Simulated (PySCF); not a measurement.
**Spinor energies of Rf⁵⁸⁺ (rutherfordium, charge +58)**

Start: [Kr] 4d10. Calculated with PySCF 2.14 in an uncontracted even-tempered set (16 s from 9.9 bohr⁻², ratio 2.8; 14 p from 13 bohr⁻², ratio 2.8; 9 d from 13 bohr⁻², ratio 2.8; 3 f from 55 bohr⁻², ratio 3): generalised Hartree-Fock with the X2C-1e Hamiltonian and a Gaussian nucleus; one run each with spin-orbit coupling (SO) switched off, then screened by Boettger's factors.

| spinor shell | electrons | ε, spin-free (eV) | ε, screened SO (eV) | weight of nominal j (screened SO) | rms radius, screened SO (bohr) |
| --- | --- | --- | --- | --- | --- |
| 1s1/2 | 2 | -161069.6 | -160891.2 | 1.000 | 0.0125 |
| 2s1/2 | 2 | -34350.3 | -34293.7 | 1.000 | 0.0509 |
| 2p1/2 | 2 | -27851.0 | -33298.6 | 1.000 | 0.0420 |
| 2p3/2 | 4 | -27851.0 | -26124.8 | 1.000 | 0.0533 |
| 3s1/2 | 2 | -11354.7 | -11336.4 | 1.000 | 0.130 |
| 3p1/2 | 2 | -9565.3 | -10884.5 | 1.000 | 0.122 |
| 3p3/2 | 4 | -9565.3 | -9128.5 | 1.000 | 0.144 |
| 3d3/2 | 4 | -8270.0 | -8462.2 | 1.000 | 0.123 |
| 3d5/2 | 6 | -8270.0 | -8133.1 | 1.000 | 0.128 |
| 4s1/2 | 2 | -5056.5 | -5050.3 | 1.000 | 0.268 |
| 4p1/2 | 2 | -4410.9 | -4843.8 | 1.000 | 0.265 |
| 4p3/2 | 4 | -4410.9 | -4265.2 | 1.000 | 0.304 |
| 4d3/2 | 4 | -3903.1 | -3966.1 | 1.000 | 0.286 |

(1) Where does 4d5/2 lie, and what is the 4d spin-orbit splitting (screened SO)?

```json
{"quantity": "E (hartree)", "spin-free": "-35919.48006", "screened SO": "-36126.06609"}
{"quantity": "M_J", "spin-free": "0", "screened SO": "0"}
{"quantity": "⟨J²⟩", "spin-free": "0.000", "screened SO": "0.000"}
{"quantity": "⟨L²⟩", "spin-free": "0.000", "screened SO": "0.434"}
{"quantity": "⟨S²⟩", "spin-free": "0.000", "screened SO": "0.434"}
```

Breit and QED terms are absent; they matter most for the inner s and p1/2 levels.

Densities and radii are taken from the X2C orbitals without a picture-change correction, which distorts them close to the nucleus.

Without spin-orbit coupling the j labels of p, d and f shells carry no meaning; the spin-free column gives the mean over the occupied spinors of each nl shell.

Results:

(1) At -3858.0 eV, 108.11 eV above 4d3/2.
